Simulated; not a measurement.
Dispersion coefficients C6 (hartree bohr^6) between ground-configuration atoms and ions, from the Casimir-Polder integral (3/pi) of alpha_A(iw) alpha_B(iw). Calculated with a radial shooting solver on a logarithmic mesh with Libxc functionals: scalar-relativistic Kohn-Sham, LDA (Slater exchange, Perdew-Wang correlation), spin-polarised, spherical densities, finite nucleus; open shells are filled with parallel spins first (spin-orbit coupling, left out, can overturn this in heavy ions); Fermi nuclear charge, rms radius of each element as measured or else 0.836 A^(1/3) + 0.57 fm. Response by self-consistent Sternheimer equations with the Hartree and adiabatic LDA kernel, the relativistic mass of each level held fixed and spin-orbit coupling left out. For heavy and open-shell atoms this level of theory can miss by tens of per cent.

C6     Ti     Rn     Sb
Ti   1075
Rn  610.5  440.4
Sb  710.1  470.9  519.0

Static polarisabilities (bohr^3): Ti ([Ar] 3d2 4s2) 95.56, Rn ([Rn]) 35.63, Sb ([Kr] 4d10 5s2 5p3) 47.31. The combination rule 2 Ca Cb / ((alpha_b/alpha_a) Ca + (alpha_a/alpha_b) Cb) gives 468.6 for Rn-Sb, against 470.9 from the integral.

Timing: 3 timed runs behind this took 1.3 to 3.8 s of wall time each, on one thread (processor not recorded).
